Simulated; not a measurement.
Nudged elastic band run: F2H6O4SW

input.yaml

```yaml
crystal:
  periodic: [false, false, false]
  atoms:
    - { symbol: W, position_ang: [-0.574827, -0.062535, 0.249812] }
    - { symbol: O, position_ang: [-1.12246, -0.552232, 1.951102] }
    - { symbol: H, position_ang: [-1.170339, -1.4054, 2.358485] }
    - { symbol: F, position_ang: [1.241203, -0.236809, 0.789749] }
    - { symbol: O, position_ang: [-0.351533, 1.72439, 0.590813] }
    - { symbol: H, position_ang: [0.368089, 2.262094, 0.915284] }
    - { symbol: O, position_ang: [-2.3042, 0.141524, -0.36652] }
    - { symbol: H, position_ang: [-2.721615, 0.307629, -1.198185] }
    - { symbol: F, position_ang: [-0.502033, -1.951498, 0.001417] }
    - { symbol: O, position_ang: [0.061028, -0.054327, -1.513221] }
    - { symbol: H, position_ang: [0.465951, -0.770152, -1.981176] }
    - { symbol: S, position_ang: [2.703209, 2.854672, 1.634735] }
    - { symbol: H, position_ang: [3.192283, 3.02103, 0.402988] }
    - { symbol: H, position_ang: [2.837044, 1.525013, 1.617419] }
basis:
  gaussian: { orbitals: def2-SVP }
hamiltonian:
  xc: hf
neb:
  order_check: false
  images: 7
  f_tol: 0.03
  max_iterations: 60
  final_atoms:
    - { symbol: W, position_ang: [0.28607667, 0.84293513, -0.38454473] }
    - { symbol: O, position_ang: [-0.95779157, -0.89273368, 2.73976152] }
    - { symbol: H, position_ang: [-0.33755617, -1.40427346, 2.23244926] }
    - { symbol: F, position_ang: [2.05090441, 0.83240163, -1.03452912] }
    - { symbol: O, position_ang: [-0.1274943, 2.40117987, -1.19998498] }
    - { symbol: H, position_ang: [-0.23431512, 3.17656277, -1.72624889] }
    - { symbol: O, position_ang: [-1.1762499, 0.81753394, 0.69059783] }
    - { symbol: H, position_ang: [-1.34637667, 0.29833175, 1.49313092] }
    - { symbol: F, position_ang: [0.67522946, -0.90240739, 0.30290292] }
    - { symbol: O, position_ang: [-0.26877295, -0.17361963, -1.85781519] }
    - { symbol: H, position_ang: [-0.07418208, -1.08897212, -2.010404] }
    - { symbol: S, position_ang: [1.40977216, 1.74329961, 1.59587969] }
    - { symbol: H, position_ang: [2.67073961, 1.66041039, 1.17158228] }
    - { symbol: H, position_ang: [-0.44818354, -0.5072498, 3.43992451] }
  initial_path:
    images:
      - { positions_ang: [[-0.574827, -0.062535, 0.249812], [-1.12246, -0.552232, 1.951102], [-1.170339, -1.4054, 2.358485], [1.241203, -0.236809, 0.789749], [-0.351533, 1.72439, 0.590813], [0.368089, 2.262094, 0.915284], [-2.3042, 0.141524, -0.36652], [-2.721615, 0.307629, -1.198185], [-0.502033, -1.951498, 0.001417], [0.061028, -0.054327, -1.513221], [0.465951, -0.770152, -1.981176], [2.703209, 2.854672, 1.634735], [3.192283, 3.02103, 0.402988], [2.837044, 1.525013, 1.617419]] }
      - { positions_ang: [[-0.42737639, -0.04783544, 0.18714447], [-0.87648736, -0.40429669, 2.03422129], [-1.14651464, -1.10778663, 2.40970713], [1.39597497, -0.18894365, 0.62330165], [-0.24840565, 1.7771491, 0.43449075], [0.14703711, 2.26488043, 0.48861589], [-2.20817803, 0.11611759, -0.30782702], [-2.62186839, 0.21548588, -0.70136266], [-0.38374761, -1.92685819, 0.00886278], [0.08203419, -0.05083854, -1.61895215], [0.52769029, -0.39425211, -2.04851898], [2.47355526, 2.59939209, 1.46182409], [3.07685312, 2.56500341, 0.74109465], [2.33123313, 1.38618174, 1.7401001]] }
      - { positions_ang: [[-0.27992578, -0.03313589, 0.12447694], [-0.63051473, -0.25636137, 2.11734058], [-1.12269027, -0.81017327, 2.46092927], [1.55074694, -0.1410783, 0.4568543], [-0.1452783, 1.82990819, 0.27816851], [-0.07401477, 2.26766685, 0.06194777], [-2.11215605, 0.09071118, -0.24913403], [-2.52212178, 0.12334277, -0.20454031], [-0.26546223, -1.90221838, 0.01630857], [0.10304039, -0.04735007, -1.72468331], [0.58942958, -0.01835223, -2.11586197], [2.24390151, 2.34411218, 1.28891319], [2.96142323, 2.10897683, 1.07920129], [1.82542225, 1.24735049, 1.8627812]] }
      - { positions_ang: [[-0.13247517, -0.01843633, 0.0618094], [-0.38454209, -0.10842606, 2.20045987], [-1.09886591, -0.5125599, 2.5121514], [1.70551891, -0.09321295, 0.29040695], [-0.04215095, 1.88266729, 0.12184626], [-0.29506666, 2.27045328, -0.36472034], [-2.01613408, 0.06530478, -0.19044105], [-2.42237516, 0.03119965, 0.29228203], [-0.14717684, -1.87757856, 0.02375435], [0.12404658, -0.04386161, -1.83041446], [0.65116887, 0.35754766, -2.18320495], [2.01424777, 2.08883227, 1.11600228], [2.84599335, 1.65295024, 1.41730794], [1.31961138, 1.10851923, 1.98546231]] }
      - { positions_ang: [[0.01497544, -0.00373677, -0.00085813], [-0.13856945, 0.03950926, 2.28357917], [-1.07504155, -0.21494653, 2.56337354], [1.86029088, -0.0453476, 0.1239596], [0.0609764, 1.93542639, -0.03447599], [-0.51611854, 2.27323971, -0.79138845], [-1.9201121, 0.03989837, -0.13174807], [-2.32262855, -0.06094347, 0.78910438], [-0.02889146, -1.85293875, 0.03120014], [0.14505278, -0.04037314, -1.93614562], [0.71290816, 0.73344755, -2.25054793], [1.78459402, 1.83355237, 0.94309137], [2.73056346, 1.19692366, 1.75541459], [0.81380051, 0.96968797, 2.10814341]] }
      - { positions_ang: [[0.08275075, 0.20793121, -0.09677978], [-0.34337498, -0.19355148, 2.39762475], [-0.8906702, -0.51227827, 2.48064247], [1.90794426, 0.17408971, -0.16566258], [0.01385873, 2.05186476, -0.32585323], [-0.44566769, 2.49907047, -1.02510356], [-1.73414655, 0.23430726, 0.07383841], [-2.07856558, 0.02887534, 0.96511101], [0.14713877, -1.61530591, 0.09912583], [0.04159634, -0.07368477, -1.91656301], [0.5161356, 0.27784263, -2.19051195], [1.69088856, 1.81098918, 1.10628845], [2.7156075, 1.31279534, 1.60945651], [0.4983045, 0.60045353, 2.44108868]] }
      - { positions_ang: [[0.15052606, 0.41959918, -0.19270143], [-0.54818051, -0.42661221, 2.51167034], [-0.70629886, -0.80961, 2.3979114], [1.95559765, 0.39352701, -0.45528476], [-0.03325895, 2.16830313, -0.61723048], [-0.37521683, 2.72490124, -1.25881867], [-1.548181, 0.42871615, 0.27942488], [-1.83450261, 0.11869414, 1.14111765], [0.323169, -1.37767307, 0.16705153], [-0.06186009, -0.10699639, -1.89698041], [0.31936304, -0.17776229, -2.13047597], [1.59718309, 1.78842599, 1.26948553], [2.70065154, 1.42866702, 1.46349843], [0.18280848, 0.23121908, 2.77403396]] }
      - { positions_ang: [[0.21830136, 0.63126716, -0.28862308], [-0.75298604, -0.65967295, 2.62571593], [-0.52192751, -1.10694173, 2.31518033], [2.00325103, 0.61296432, -0.74490694], [-0.08037663, 2.2847415, -0.90860773], [-0.30476598, 2.950732, -1.49253378], [-1.36221545, 0.62312505, 0.48501135], [-1.59043964, 0.20851295, 1.31712429], [0.49919923, -1.14004023, 0.23497722], [-0.16531652, -0.14030801, -1.8773978], [0.12259048, -0.6333672, -2.07043999], [1.50347763, 1.7658628, 1.43268261], [2.68569557, 1.5445387, 1.31754036], [-0.13268753, -0.13801536, 3.10697924]] }
      - { positions_ang: [[0.28607667, 0.84293513, -0.38454473], [-0.95779157, -0.89273368, 2.73976152], [-0.33755617, -1.40427346, 2.23244926], [2.05090441, 0.83240163, -1.03452912], [-0.1274943, 2.40117987, -1.19998498], [-0.23431512, 3.17656277, -1.72624889], [-1.1762499, 0.81753394, 0.69059783], [-1.34637667, 0.29833175, 1.49313092], [0.67522946, -0.90240739, 0.30290292], [-0.26877295, -0.17361963, -1.85781519], [-0.07418208, -1.08897212, -2.010404], [1.40977216, 1.74329961, 1.59587969], [2.67073961, 1.66041039, 1.17158228], [-0.44818354, -0.5072498, 3.43992451]] }
```

Command:

```bash
$ dft run input.yaml --threads 4 --pin off --max-ram 5120MiB --backend cpu --events-out ev --progress --plain --runs-dir out
```

Output, in part (warnings, iteration lines):

```
NEB end point (image 0): max|allowed force component| = 2.080e-2 eV/Å (the criterion of neb.relax_end_points is 1.000e-2)
NEB end point (image 8): max|allowed force component| = 1.849e-2 eV/Å (the criterion of neb.relax_end_points is 1.000e-2)
NEB iter   1: max|band force component| = 3.272e2 eV/Å  barrier→ = 88.3732 eV  barrier← = 87.9581 eV  Δτ_max = 0.2000 Å  (543 SCF iters)
NEB iter   2: max|band force component| = 6.659e1 eV/Å  barrier→ = 13.4075 eV  barrier← = 12.9925 eV  Δτ_max = 0.2000 Å  (333 SCF iters)
NEB iter   3: max|band force component| = 3.781e1 eV/Å  barrier→ = 8.1306 eV  barrier← = 7.7155 eV  Δτ_max = 0.2000 Å  (328 SCF iters)
NEB iter   4: max|band force component| = 1.550e1 eV/Å  barrier→ = 4.5018 eV  barrier← = 4.0868 eV  Δτ_max = 0.2000 Å  (319 SCF iters)
NEB iter   5: max|band force component| = 8.669e0 eV/Å  barrier→ = 3.0319 eV  barrier← = 2.6168 eV  Δτ_max = 0.2000 Å  (306 SCF iters)
NEB iter   6: max|band force component| = 4.961e0 eV/Å  barrier→ = 2.7783 eV  barrier← = 2.3632 eV  Δτ_max = 0.1949 Å  (310 SCF iters)
NEB iter   7: max|band force component| = 3.123e0 eV/Å  barrier→ = 2.4958 eV  barrier← = 2.0808 eV  Δτ_max = 0.2000 Å  (302 SCF iters)
NEB iter   8: max|band force component| = 1.612e1 eV/Å  barrier→ = 4.7955 eV  barrier← = 4.3805 eV  Δτ_max = 0.1008 Å  (308 SCF iters)
NEB iter   9: max|band force component| = 4.108e0 eV/Å  barrier→ = 2.0687 eV  barrier← = 1.6536 eV  Δτ_max = 0.2000 Å  (302 SCF iters)
NEB iter  10: max|band force component| = 1.533e0 eV/Å  barrier→ = 1.7098 eV  barrier← = 1.2948 eV  Δτ_max = 0.2000 Å  (312 SCF iters)
NEB iter  11: max|band force component| = 1.294e0 eV/Å  barrier→ = 1.7718 eV  barrier← = 1.3568 eV  Δτ_max = 0.2000 Å  (299 SCF iters)
NEB iter  12: max|band force component| = 2.401e0 eV/Å  barrier→ = 1.5761 eV  barrier← = 1.1611 eV  Δτ_max = 0.1030 Å  (302 SCF iters)
NEB iter  13: max|band force component| = 7.592e-1 eV/Å  barrier→ = 1.5020 eV  barrier← = 1.0869 eV  Δτ_max = 0.2000 Å  (303 SCF iters)
NEB iter  14: max|band force component| = 2.658e0 eV/Å  barrier→ = 1.6232 eV  barrier← = 1.2082 eV  Δτ_max = 0.1006 Å  (302 SCF iters)
NEB iter  15: max|band force component| = 1.139e0 eV/Å  barrier→ = 1.6090 eV  barrier← = 1.1940 eV  CI = image 4  Δτ_max = 0.2000 Å  (300 SCF iters)
NEB iter  16: max|band force component| = 1.438e0 eV/Å  barrier→ = 1.8729 eV  barrier← = 1.4578 eV  CI = image 4  Δτ_max = 0.2000 Å  (298 SCF iters)
NEB iter  17: max|band force component| = 1.037e0 eV/Å  barrier→ = 2.1674 eV  barrier← = 1.7524 eV  CI = image 4  Δτ_max = 0.2000 Å  (299 SCF iters)
NEB iter  18: max|band force component| = 9.268e-1 eV/Å  barrier→ = 2.3888 eV  barrier← = 1.9737 eV  CI = image 4  Δτ_max = 0.1808 Å  (312 SCF iters)
NEB iter  19: max|band force component| = 6.929e-1 eV/Å  barrier→ = 2.2985 eV  barrier← = 1.8834 eV  CI = image 4  Δτ_max = 0.1777 Å  (300 SCF iters)
NEB iter  20: max|band force component| = 3.840e-1 eV/Å  barrier→ = 2.2819 eV  barrier← = 1.8669 eV  CI = image 4  Δτ_max = 0.1437 Å  (299 SCF iters)
NEB iter  21: max|band force component| = 2.966e-1 eV/Å  barrier→ = 2.2585 eV  barrier← = 1.8434 eV  CI = image 4  Δτ_max = 0.1986 Å  (300 SCF iters)
NEB iter  22: max|band force component| = 5.701e-1 eV/Å  barrier→ = 2.2507 eV  barrier← = 1.8356 eV  CI = image 4  Δτ_max = 0.1012 Å  (307 SCF iters)
NEB iter  23: max|band force component| = 4.440e-1 eV/Å  barrier→ = 2.2468 eV  barrier← = 1.8317 eV  CI = image 4  Δτ_max = 0.1014 Å  (303 SCF iters)
NEB iter  24: max|band force component| = 4.950e-1 eV/Å  barrier→ = 2.2437 eV  barrier← = 1.8286 eV  CI = image 4  Δτ_max = 0.0506 Å  (300 SCF iters)
NEB iter  25: max|band force component| = 2.122e-1 eV/Å  barrier→ = 2.2418 eV  barrier← = 1.8267 eV  CI = image 4  Δτ_max = 0.1013 Å  (300 SCF iters)
NEB iter  26: max|band force component| = 3.727e-1 eV/Å  barrier→ = 2.2398 eV  barrier← = 1.8248 eV  CI = image 4  Δτ_max = 0.0502 Å  (303 SCF iters)
NEB iter  27: max|band force component| = 3.171e-1 eV/Å  barrier→ = 2.2380 eV  barrier← = 1.8229 eV  CI = image 4  Δτ_max = 0.0504 Å  (303 SCF iters)
NEB iter  28: max|band force component| = 1.439e-1 eV/Å  barrier→ = 2.2359 eV  barrier← = 1.8209 eV  CI = image 4  Δτ_max = 0.0813 Å  (300 SCF iters)
NEB iter  29: max|band force component| = 1.602e-1 eV/Å  barrier→ = 2.2331 eV  barrier← = 1.8180 eV  CI = image 4  Δτ_max = 0.0410 Å  (305 SCF iters)
NEB iter  30: max|band force component| = 1.149e-1 eV/Å  barrier→ = 2.2299 eV  barrier← = 1.8149 eV  CI = image 4  Δτ_max = 0.0407 Å  (300 SCF iters)
NEB iter  31: max|band force component| = 1.202e-1 eV/Å  barrier→ = 2.2260 eV  barrier← = 1.8110 eV  CI = image 4  Δτ_max = 0.0204 Å  (305 SCF iters)
NEB iter  32: max|band force component| = 1.056e-1 eV/Å  barrier→ = 2.2235 eV  barrier← = 1.8085 eV  CI = image 4  Δτ_max = 0.0203 Å  (308 SCF iters)
NEB iter  33: max|band force component| = 9.665e-2 eV/Å  barrier→ = 2.2209 eV  barrier← = 1.8058 eV  CI = image 4  Δτ_max = 0.0204 Å  (311 SCF iters)
NEB iter  34: max|band force component| = 8.017e-2 eV/Å  barrier→ = 2.2181 eV  barrier← = 1.8030 eV  CI = image 4  Δτ_max = 0.0406 Å  (306 SCF iters)
NEB iter  35: max|band force component| = 1.242e-1 eV/Å  barrier→ = 2.2123 eV  barrier← = 1.7972 eV  CI = image 4  Δτ_max = 0.0204 Å  (304 SCF iters)
NEB iter  36: max|band force component| = 1.670e-1 eV/Å  barrier→ = 2.2092 eV  barrier← = 1.7941 eV  CI = image 4  Δτ_max = 0.0203 Å  (305 SCF iters)
NEB iter  37: max|band force component| = 1.730e-1 eV/Å  barrier→ = 2.2059 eV  barrier← = 1.7909 eV  CI = image 4  Δτ_max = 0.0407 Å  (307 SCF iters)
NEB iter  38: max|band force component| = 1.798e-1 eV/Å  barrier→ = 2.1989 eV  barrier← = 1.7838 eV  CI = image 4  Δτ_max = 0.0772 Å  (307 SCF iters)
NEB iter  39: max|band force component| = 1.529e-1 eV/Å  barrier→ = 2.1867 eV  barrier← = 1.7717 eV  CI = image 4  Δτ_max = 0.0817 Å  (303 SCF iters)
NEB iter  40: max|band force component| = 2.091e-1 eV/Å  barrier→ = 2.1697 eV  barrier← = 1.7546 eV  CI = image 4  Δτ_max = 0.0411 Å  (304 SCF iters)
NEB iter  41: max|band force component| = 1.717e-1 eV/Å  barrier→ = 2.1604 eV  barrier← = 1.7454 eV  CI = image 4  Δτ_max = 0.0409 Å  (303 SCF iters)
NEB iter  42: max|band force component| = 2.035e-1 eV/Å  barrier→ = 2.1536 eV  barrier← = 1.7385 eV  CI = image 4  Δτ_max = 0.0204 Å  (304 SCF iters)
NEB iter  43: max|band force component| = 1.074e-1 eV/Å  barrier→ = 2.1499 eV  barrier← = 1.7349 eV  CI = image 4  Δτ_max = 0.0410 Å  (308 SCF iters)
NEB iter  44: max|band force component| = 7.587e-2 eV/Å  barrier→ = 2.1416 eV  barrier← = 1.7265 eV  CI = image 4  Δτ_max = 0.0822 Å  (303 SCF iters)
NEB iter  45: max|band force component| = 1.221e-1 eV/Å  barrier→ = 2.1277 eV  barrier← = 1.7126 eV  CI = image 4  Δτ_max = 0.0408 Å  (300 SCF iters)
NEB iter  46: max|band force component| = 1.397e-1 eV/Å  barrier→ = 2.1189 eV  barrier← = 1.7038 eV  CI = image 4  Δτ_max = 0.0406 Å  (301 SCF iters)
NEB iter  47: max|band force component| = 1.589e-1 eV/Å  barrier→ = 2.1113 eV  barrier← = 1.6962 eV  CI = image 4  Δτ_max = 0.0407 Å  (302 SCF iters)
NEB iter  48: max|band force component| = 1.662e-1 eV/Å  barrier→ = 2.1061 eV  barrier← = 1.6910 eV  CI = image 4  Δτ_max = 0.0410 Å  (298 SCF iters)
NEB iter  49: max|band force component| = 1.646e-1 eV/Å  barrier→ = 2.1004 eV  barrier← = 1.6854 eV  CI = image 4  Δτ_max = 0.0405 Å  (301 SCF iters)
NEB iter  50: max|band force component| = 1.776e-1 eV/Å  barrier→ = 2.0980 eV  barrier← = 1.6829 eV  CI = image 4  Δτ_max = 0.0406 Å  (307 SCF iters)
NEB iter  51: max|band force component| = 1.586e-1 eV/Å  barrier→ = 2.0968 eV  barrier← = 1.6817 eV  CI = image 4  Δτ_max = 0.0811 Å  (307 SCF iters)
NEB iter  52: max|band force component| = 1.365e-1 eV/Å  barrier→ = 2.0961 eV  barrier← = 1.6810 eV  CI = image 4  Δτ_max = 0.1621 Å  (305 SCF iters)
NEB iter  53: max|band force component| = 1.459e-1 eV/Å  barrier→ = 2.0959 eV  barrier← = 1.6809 eV  CI = image 4  Δτ_max = 0.0811 Å  (309 SCF iters)
NEB iter  54: max|band force component| = 1.604e-1 eV/Å  barrier→ = 2.0960 eV  barrier← = 1.6809 eV  CI = image 4  Δτ_max = 0.0815 Å  (307 SCF iters)
NEB iter  55: max|band force component| = 1.307e-1 eV/Å  barrier→ = 2.0961 eV  barrier← = 1.6811 eV  CI = image 4  Δτ_max = 0.0813 Å  (305 SCF iters)
NEB iter  56: max|band force component| = 1.798e-1 eV/Å  barrier→ = 2.0961 eV  barrier← = 1.6810 eV  CI = image 4  Δτ_max = 0.0408 Å  (303 SCF iters)
NEB iter  57: max|band force component| = 2.364e-1 eV/Å  barrier→ = 2.0960 eV  barrier← = 1.6810 eV  CI = image 4  Δτ_max = 0.0204 Å  (309 SCF iters)
NEB iter  58: max|band force component| = 2.857e-1 eV/Å  barrier→ = 2.0960 eV  barrier← = 1.6809 eV  CI = image 4  Δτ_max = 0.0102 Å  (302 SCF iters)
NEB iter  59: max|band force component| = 8.925e-2 eV/Å  barrier→ = 2.0960 eV  barrier← = 1.6809 eV  CI = image 4  Δτ_max = 0.0204 Å  (310 SCF iters)
NEB iter  60: max|band force component| = 9.228e-2 eV/Å  barrier→ = 2.0959 eV  barrier← = 1.6809 eV  CI = image 4  Δτ_max = 0.0102 Å  (309 SCF iters)
Error: NEB band did not converge after 60 iterations: max|band force component| = 9.23e-2 eV/Å (threshold 3.0e-2); raise `neb.max_iterations` in a new run, which can start from the last band evaluated (`neb.initial_path`, with `crystal.atoms` and `neb.final_atoms` set to its first and last images), …
```

It did not converge within its limit. The band didn't meet its force threshold, so its energies are provisional: the largest band force was still 0.09 eV/Å, and over the last iterations the top stayed at 2.10 eV. Neighbouring images lie up to 2.3 Å apart, so the band is torn or far too coarse. The orbitals stay closed-shell, which can raise the energy where a bond breaks towards radicals; this wasn't checked here.

Final band (atoms are numbered from 1 in the order of the input):

```json
{"image": "0", "path coordinate (Å)": "0.00", "energy (eV)": "0.00", "W1–O2 (Å)": "1.85", "S12–H14 (Å)": "1.34", "W1–S12 (Å)": "4.60"}
{"image": "1", "path coordinate (Å)": "2.28", "energy (eV)": "0.01", "W1–O2 (Å)": "1.85", "S12–H14 (Å)": "1.33", "W1–S12 (Å)": "4.61"}
{"image": "2", "path coordinate (Å)": "4.56", "energy (eV)": "0.02", "W1–O2 (Å)": "1.88", "S12–H14 (Å)": "1.33", "W1–S12 (Å)": "4.47"}
{"image": "3", "path coordinate (Å)": "6.85", "energy (eV)": "0.30", "W1–O2 (Å)": "1.88", "S12–H14 (Å)": "1.33", "W1–S12 (Å)": "4.20"}
{"image": "4", "path coordinate (Å)": "9.13", "energy (eV)": "2.10", "W1–O2 (Å)": "2.06", "S12–H14 (Å)": "1.59", "W1–S12 (Å)": "2.77"}
{"image": "5", "path coordinate (Å)": "11.35", "energy (eV)": "1.28", "W1–O2 (Å)": "2.26", "S12–H14 (Å)": "2.64", "W1–S12 (Å)": "2.47"}
{"image": "6", "path coordinate (Å)": "13.57", "energy (eV)": "1.05", "W1–O2 (Å)": "2.47", "S12–H14 (Å)": "2.85", "W1–S12 (Å)": "2.43"}
{"image": "7", "path coordinate (Å)": "15.79", "energy (eV)": "0.86", "W1–O2 (Å)": "3.58", "S12–H14 (Å)": "2.68", "W1–S12 (Å)": "2.44"}
{"image": "8", "path coordinate (Å)": "18.02", "energy (eV)": "0.42", "W1–O2 (Å)": "3.78", "S12–H14 (Å)": "3.45", "W1–S12 (Å)": "2.45"}
```

Run time: 19 min on 4 threads of Arm Neoverse V1 (shared host), peak memory 0.57 GiB.
